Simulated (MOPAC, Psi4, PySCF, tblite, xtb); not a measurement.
Dimer CHF3 ··· BCl3 (SMILES FC(F)F and ClB(Cl)Cl) at R = 3.88 Å between the centres of mass, closest contact 3.04 Å (lowest of the rigid-body minima from ten starts at GFN2-xTB). Geometry in Å and degrees:

```
F
C 1 1.3402
F 2 1.3402 1 108.49
F 2 1.3402 3 108.53 1 117.74
H 2 1.0902 3 110.41 1 -121.12
Cl 5 3.0394 2 101.18 3 174.28
B 6 1.7452 5 107.64 2 -17.16
Cl 7 1.7452 6 119.96 5 -99.46
Cl 7 1.7453 8 120.02 6 -179.96
```

Levels of theory: GFN2-xTB (tblite); SAPT0/jun-cc-pVDZ, frozen core (Psi4); PBE0/def2-TZVP, counterpoise-corrected (Psi4); PBE0-D3(BJ)/def2-TZVP, counterpoise-corrected (Psi4); PBE/def2-TZVP, counterpoise-corrected (Psi4); PBE-D3(BJ)/def2-TZVP, counterpoise-corrected (Psi4); HF/aug-cc-pVDZ, counterpoise-corrected (Psi4); MP2/aug-cc-pVDZ = DF-MP2/aug-cc-pVDZ, frozen core, counterpoise-corrected in Psi4; SCS-MP2/aug-cc-pVDZ = DF-SCS-MP2/aug-cc-pVDZ, frozen core, counterpoise-corrected (Psi4); PM7, restricted, heats of formation (MOPAC); PM3, restricted, heats of formation (MOPAC); GFN1-xTB (xtb); RKS-B3LYP/6-31G* = restricted B3LYP/6-31G*, spherical d, no counterpoise correction in PySCF; RKS-BP86/6-31G* = restricted BP86/6-31G*, spherical d, no counterpoise correction in PySCF; RKS-B3LYP/LANL2DZ = restricted B3LYP/LANL2DZ, with its core potentials past Ne, no counterpoise correction in PySCF; RHF/STO-3G = restricted Hartree-Fock/STO-3G, no counterpoise correction (PySCF 2.14.0).

What interaction energy does each level give?


```csv
method,E_int / kJ/mol
PM7,-21.74
GFN2-xTB,-8.90
GFN1-xTB,-5.95
PBE0-D3(BJ)/def2-TZVP,-5.05
PBE-D3(BJ)/def2-TZVP,-4.63
MP2/aug-cc-pVDZ,-4.27
RKS-B3LYP/6-31G*,-3.70
SAPT0/jun-cc-pVDZ,-2.81
RKS-B3LYP/LANL2DZ,-1.99
SCS-MP2/aug-cc-pVDZ,-1.77
RHF/STO-3G,-0.64
RKS-BP86/6-31G*,1.10
PBE0/def2-TZVP,1.11
PBE/def2-TZVP,1.61
HF/aug-cc-pVDZ,5.15
PM3,10.63
```
